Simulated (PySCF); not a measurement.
Molfile (atoms numbered from 1):
```
C4H9F3Si2
     RDKit          3D

 18 17  0  0  0  0  0  0  0  0999 V2000
   -3.2602   -1.4710   -0.4179 C   0  0  0  0  0  0  0  0  0  0  0  0
   -2.6176   -0.2994   -0.4900 C   0  0  0  0  0  0  0  0  0  0  0  0
   -0.7684   -0.1438   -0.7161 Si  0  0  0  0  0  4  0  0  0  0  0  0
   -0.0147    0.7138    0.7937 C   0  0  0  0  0  0  0  0  0  0  0  0
    1.7399    1.3344    0.6581 Si  0  0  0  0  0  4  0  0  0  0  0  0
    2.8847   -0.1138    0.0865 C   0  0  0  0  0  0  0  0  0  0  0  0
    2.5369   -0.5588   -1.1365 F   0  0  0  0  0  0  0  0  0  0  0  0
    4.1730    0.2490    0.0209 F   0  0  0  0  0  0  0  0  0  0  0  0
    2.8090   -1.1662    0.9188 F   0  0  0  0  0  0  0  0  0  0  0  0
   -2.7303   -2.4265   -0.4997 H   0  0  0  0  0  0  0  0  0  0  0  0
   -4.3452   -1.5336   -0.2752 H   0  0  0  0  0  0  0  0  0  0  0  0
   -3.2127    0.6203   -0.4008 H   0  0  0  0  0  0  0  0  0  0  0  0
   -0.4641    0.6777   -1.9298 H   0  0  0  0  0  0  0  0  0  0  0  0
   -0.1903   -1.5100   -0.8762 H   0  0  0  0  0  0  0  0  0  0  0  0
   -0.6505    1.5853    1.0340 H   0  0  0  0  0  0  0  0  0  0  0  0
   -0.0907    0.0277    1.6548 H   0  0  0  0  0  0  0  0  0  0  0  0
    1.8819    2.4010   -0.3739 H   0  0  0  0  0  0  0  0  0  0  0  0
    2.2896    1.8047    1.9623 H   0  0  0  0  0  0  0  0  0  0  0  0
  1  2  2  0
  2  3  1  0
  3  4  1  0
  4  5  1  0
  5  6  1  0
  6  7  1  0
  6  8  1  0
  6  9  1  0
  1 10  1  0
  1 11  1  0
  2 12  1  0
  3 13  1  0
  3 14  1  0
  4 15  1  0
  4 16  1  0
  5 17  1  0
  5 18  1  0
M  END
```

Geometry: PBE0-D3(BJ)/def2-SVP; GIAO absolute shieldings from PySCF, gas phase, non-relativistic, averaged over equivalent atoms.

At PBE0/pcSseg-1 (212 basis functions, 92 s wall time on 1 thread of an Intel Xeon, shared host):
| atoms | σ (ppm) |
| --- | --- |
| C1 | 38.5 |
| C2 | 42.0 |
| C6 | 49.1 |
| C4 | 196.3 |
| Si3 | 387.7 |
| Si5 | 391.3 |
| F7/F8/F9 | 247.8 |
| H11 | 24.91 |
| H10 | 24.93 |
| H12 | 24.94 |
| H13/H14 | 26.81 |
| H17/H18 | 26.96 |
| H15/H16 | 31.25 |

What do these become at B97-2/pcSseg-1?

## Answers


```csv
atoms,σ at B97-2/pcSseg-1,change
C1,41.7,+3.2
C2,45.1,+3.1
C6,50.1,+1.0
C4,195.4,-0.9
Si3,392.5,+4.8
Si5,395.7,+4.4
F7/F8/F9,250.2,+2.4
H11,25.09,+0.18
H10,25.12,+0.19
H12,25.14,+0.20
H13/H14,27.02,+0.21
H17/H18,27.17,+0.21
H15/H16,31.38,+0.13
```

The largest change is at Si3 (silicon bonded to 2 C, 2 H). Cost: 212 basis functions, 85 s wall time on 1 thread of an Intel Xeon, shared host. The order of the carbon signals is the same at both levels.
